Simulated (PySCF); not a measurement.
C₃H₆Cl, charge +1, singlet, geometry from GFN2-xTB (a state made from the parent by changing its charge); PBE0/6-31G, SS(V)PE(dimethylsulfoxide) (PySCF).

Input for PySCF:
```python
from pyscf import gto, scf, dft, solvent

mol = gto.M(
    atom='''
C    -1.10401249    0.48482792   -1.12583163
C     0.04196490    0.15890465   -0.29869899
C     1.38918690    0.50131911   -0.72355802
Cl   -0.18340695   -0.61104169    1.14476132
H    -1.12171925    1.56187077   -1.32887410
H    -0.98401953    0.03865780   -2.11986129
H    -2.05480224    0.17712093   -0.69879588
H     2.02221324   -0.39144568   -0.76312597
H     1.88489099    1.12759176    0.02569292
H     1.40851908    1.00360305   -1.68744641
''',
    basis='6-31g',
    charge=1,
    verbose=4,
)

mf = dft.RKS(mol)
mf.xc = 'pbe0'
mf = mf.PCM()
mf.with_solvent.method = 'SS(V)PE'
mf.with_solvent.eps = 46.826
mf.kernel()
```

What the program printed (banner, timings and long lists left out):

```
PySCF version 2.14.0

[INPUT] verbose = 4
[INPUT] num. atoms = 10
[INPUT] num. electrons = 40
[INPUT] charge = 1
[INPUT] spin (= nelec alpha-beta = 2S) = 0
[INPUT] symmetry False subgroup None
[INPUT] Mole.unit = angstrom
[INPUT] Symbol           X                Y                Z      unit          X                Y                Z       unit  Magmom
[INPUT]  1 C     -1.104012490000   0.484827920000  -1.125831630000 AA   -2.086281244199   0.916191986343  -2.127513443073 Bohr   0.0
[INPUT]  2 C      0.041964900000   0.158904650000  -0.298698990000 AA    0.079302167845   0.300286268420  -0.564459284784 Bohr   0.0
[INPUT]  3 C      1.389186900000   0.501319110000  -0.723558020000 AA    2.625182776834   0.947355818911  -1.367326493033 Bohr   0.0
[INPUT]  4 Cl    -0.183406950000  -0.611041690000   1.144761320000 AA   -0.346588904842  -1.154701444791   2.163285372796 Bohr   0.0
[INPUT]  5 H     -1.121719250000   1.561870770000  -1.328874100000 AA   -2.119742171153   2.951507997264  -2.511208103028 Bohr   0.0
[INPUT]  6 H     -0.984019530000   0.038657800000  -2.119861290000 AA   -1.859527412923   0.073052654578  -4.005957260167 Bohr   0.0
[INPUT]  7 H     -2.054802240000   0.177120930000  -0.698795880000 AA   -3.883013473743   0.334710048628  -1.320532830174 Bohr   0.0
[INPUT]  8 H      2.022213240000  -0.391445680000  -0.763125970000 AA    3.821429189069  -0.739725127844  -1.442099081843 Bohr   0.0
[INPUT]  9 H      1.884890990000   1.127591760000   0.025692920000 AA    3.561927745760   2.130839606716   0.048552582140 Bohr   0.0
[INPUT] 10 H      1.408519080000   1.003603050000  -1.687446410000 AA    2.661715302424   1.896534902278  -3.188811564781 Bohr   0.0

nuclear repulsion = 159.875989928493
number of shells = 34
number of NR pGTOs = 136
number of NR cGTOs = 52
basis = 6-31g
ecp = {}

******** <class 'pyscf.solvent._attach_solvent.PCMRKS'> ********
method = PCMRKS
initial guess = minao
damping factor = 0
level_shift factor = 0
DIIS = <class 'pyscf.scf.diis.CDIIS'>
diis_start_cycle = 1
diis_space = 8
diis_damp = 0
SCF conv_tol = 1e-09
SCF conv_tol_grad = None
SCF max_cycles = 50
direct_scf = True
direct_scf_tol = 1e-13
XC library pyscf.dft.libxc version 7.1.2
    S. Lehtola, C. Steigemann, M. J. T. Oliveira, and M. A. L. Marques,  SoftwareX 7, 1–5 (2018)
XC functionals = pbe0
    C. Adamo and V. Barone,  J. Chem. Phys. 110, 6158 (1999)
    M. Ernzerhof and G. E. Scuseria,  J. Chem. Phys. 110, 5029 (1999)
radial grids:
    Treutler-Ahlrichs [JCP 102, 346 (1995); DOI:10.1063/1.469408] (M4) radial grids

becke partition: Becke, JCP 88, 2547 (1988); DOI:10.1063/1.454033
pruning grids: <function nwchem_prune>
grids dens level: 3
symmetrized grids: False
atomic radii adjust function: <function treutler_atomic_radii_adjust>
small_rho_cutoff = 0
******** <class 'pyscf.solvent.pcm.PCM'> (In testing) ********

WARN: PCM is an experimental feature. It is still in testing.
Features and APIs may be changed in the future.

lebedev_order = 29 (302 grids per sphere)
eps = 46.826
frozen = False
Set gradient conv threshold to 3.16228e-05
Initial guess from minao.
tot grids = 120088
PCM E_diel = -0.000263470650576463
Solvent Energy = -0.000263470650576463
init E= -578.171336630618
  HOMO = -0.34996489033026  LUMO = -0.125524787242775  gap/eV = 6.10733
PCM E_diel = -0.0961510034853127
Solvent Energy = -0.0961510034853127
cycle= 1 E= -577.475328238231  delta_E= 0.696  |g|= 0.444  |ddm|= 2.83
  HOMO = -0.406299623401503  LUMO = -0.242310628658834  gap/eV = 4.46237
PCM E_diel = -0.0850032142587618
Solvent Energy = -0.0850032142587618
cycle= 2 E= -577.421971112006  delta_E= 0.0534  |g|= 0.658  |ddm|= 1.26
  HOMO = -0.406614835357715  LUMO = -0.171267152028066  gap/eV = 6.40414
PCM E_diel = -0.0896889584502458
Solvent Energy = -0.0896889584502458
cycle= 3 E= -577.532465133353  delta_E= -0.11  |g|= 0.0571  |ddm|= 0.658
  HOMO = -0.39709915352759  LUMO = -0.171018078483465  gap/eV = 6.15198
PCM E_diel = -0.0887327430494942
Solvent Energy = -0.0887327430494942
cycle= 4 E= -577.533216010816  delta_E= -0.000751  |g|= 0.0259  |ddm|= 0.0983
  HOMO = -0.398416510254432  LUMO = -0.168304307867293  gap/eV = 6.26167
PCM E_diel = -0.0890713019327421
Solvent Energy = -0.0890713019327421
cycle= 5 E= -577.533411418642  delta_E= -0.000195  |g|= 0.00128  |ddm|= 0.0383
  HOMO = -0.3988038825281  LUMO = -0.168606511716698  gap/eV = 6.26399
PCM E_diel = -0.0890601764337195
Solvent Energy = -0.0890601764337195
cycle= 6 E= -577.533411886307  delta_E= -4.68e-07  |g|= 0.000459  |ddm|= 0.00299
  HOMO = -0.39867826170247  LUMO = -0.168531404542257  gap/eV = 6.26261
PCM E_diel = -0.0890585051265103
Solvent Energy = -0.0890585051265103
cycle= 7 E= -577.533411951437  delta_E= -6.51e-08  |g|= 6.09e-05  |ddm|= 0.000741
  HOMO = -0.398688758207163  LUMO = -0.168542711968808  gap/eV = 6.26259
PCM E_diel = -0.0890582609917483
Solvent Energy = -0.0890582609917483
cycle= 8 E= -577.533411952492  delta_E= -1.05e-09  |g|= 2.01e-05  |ddm|= 9.57e-05
  HOMO = -0.398690023223775  LUMO = -0.168543923601638  gap/eV = 6.26259
PCM E_diel = -0.0890582416656294
Solvent Energy = -0.0890582416656294
cycle= 9 E= -577.533411952598  delta_E= -1.06e-10  |g|= 4.08e-06  |ddm|= 2.17e-05
  HOMO = -0.398689767131615  LUMO = -0.1685442706123  gap/eV = 6.26258
PCM E_diel = -0.0890581942068925
Solvent Energy = -0.0890581942068925
Extra cycle  E= -577.533411952596  delta_E= 1.14e-12  |g|= 4.38e-06  |ddm|= 7.74e-06
converged SCF energy = -577.533411952596
```
